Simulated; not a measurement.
La4+, 53 electrons, occupied as [Kr] 4d9 5s2 5p6 (not the ground configuration). Calculated with a radial shooting solver on a logarithmic mesh with Libxc functionals: Dirac Kohn-Sham, PBEsol, spin-unpolarised, spherical densities, finite nucleus; open shells fill j = l - 1/2 first; Fermi nuclear charge, rms radius 4.855 fm.

Normalised radial functions P(r) = r R(r) (large component), r in bohr:

```
   r/bohr * 4f5/2 (the largest magnitude, 1.01, reaches the edge; | marks zero)
0.0008791 *
 0.001163 *
 0.001527 *
  0.00202 *
 0.002652 *
 0.003508 *
 0.004605 *
 0.006093 *
 0.008062 *
  0.01058 *
    0.014 *
  0.01838 *
  0.02432 *
  0.03192 *
  0.04223 *
  0.05588 *
  0.07334 |*
  0.09704 | *
   0.1274 |   *
   0.1685 |        *
   0.2212 |               *
   0.2927 |                         *
   0.3873 |                                      *
   0.5083 |                                                *
   0.6726 |                                                      *
   0.8828 |                                                   *
    1.168 |                                          *
    1.533 |                             *
    2.029 |                *
    2.684 |      *
    3.523 | *
    4.662 *
```

4f5/2 (empty): eigenvalue -47.632 eV, 0 radial nodes, <r> = 0.982 bohr, 90 % of the charge inside 1.62 bohr.

The calculation behind this took 0.24 s (wall time) on one thread (processor not recorded).
